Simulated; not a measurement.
`C[SiH2][SiH](F)F` + H₂O → `C[SiH2][SiH](O)F` + H–F at 400 K and 1 bar (formal hydrolysis of the Si–F bond).

Calculated with an electronic-structure code (gas phase, PBE0-D4/def2-TZVP geometries, no zero-point term in ΔE). CCSD(T)/CBS adds triple-zeta CCSD(T) − MP2 to the extrapolated MP2 energy (def2 sets, frozen cores). This one scheme is used for every species. Each species was taken in one conformer, which may not be the lowest.

| species | CCSD(T)/CBS energy (Eh) | H − E (kJ/mol) | S (J/(mol·K)) |
| --- | --- | --- | --- |
| `C[SiH2][SiH](F)F` | -819.54558 | 217.4 | 410.4 |
| H₂O | -76.37941 | 69.8 | 198.6 |
| `C[SiH2][SiH](O)F` | -795.51430 | 249.6 | 420.8 |
| H–F | -100.39570 | 36.5 | 182.2 |

H − E and S are ideal-gas, rigid-rotor, harmonic terms from PBE0-D4/def2-TZVP, for one conformer and one mirror image of each species. 1 Eh = 2625.50 kJ/mol, R = 8.31446 J/(mol·K).

Problem. By hand: ΔE, ΔH, ΔS and ΔG.

Solution. ΔE = (-795.51430) + (-100.39570) − (-819.54558) − (-76.37941) = 0.01499 Eh = 39.4 kJ/mol. Δ(H − E) = 249.6 + 36.5 − 217.4 − 69.8 = -1.1, so ΔH = 38.3 kJ/mol. ΔS = 420.8 + 182.2 − 410.4 − 198.6 = -6.0 J/(mol·K). ΔG = 38.3 − 400 × (-6.0)/1000 = 40.7 kJ/mol.

Problem. By hand: the equilibrium constant, and the temperature at which ΔG would vanish if ΔH and ΔS stayed fixed.

Solution. log₁₀ K = −ΔG/(RT ln 10) = -5.3. ΔH and −TΔS have one sign here, so there is no such temperature.

The number of gas molecules stays the same, so ΔS is small and ΔH decides. A doubt of 5 kJ/mol in ΔE shifts log₁₀ K by 0.7 here. Other conformers and mirror images would add mixing entropy, several J/(mol·K) or more a flexible species. Modes under 60 cm⁻¹, often nearly free rotors, make the harmonic entropy too high. These are equilibria of isolated gas molecules and say nothing of rates. Largest T1 diagnostic: 0.012 (customary marks: 0.02 for closed shells, 0.045 for open ones).

ΔS is within the doubt of such terms, so its sign, and with it that verdict, could turn.

Wall-clock times of runs on species here (2 to 12 atoms): PBE0-D4/def2-TZVP relaxation (4 runs), 0.76 to 51 s each; PBE0-D4/def2-TZVP vibrational analysis (4 runs), 0.8 s to 4.6 min each. They ran on 2 to 4 threads of AMD EPYC 9R45 or Arm Neoverse N1 (where recorded). Some hosts were shared with other jobs. The program was a development build.
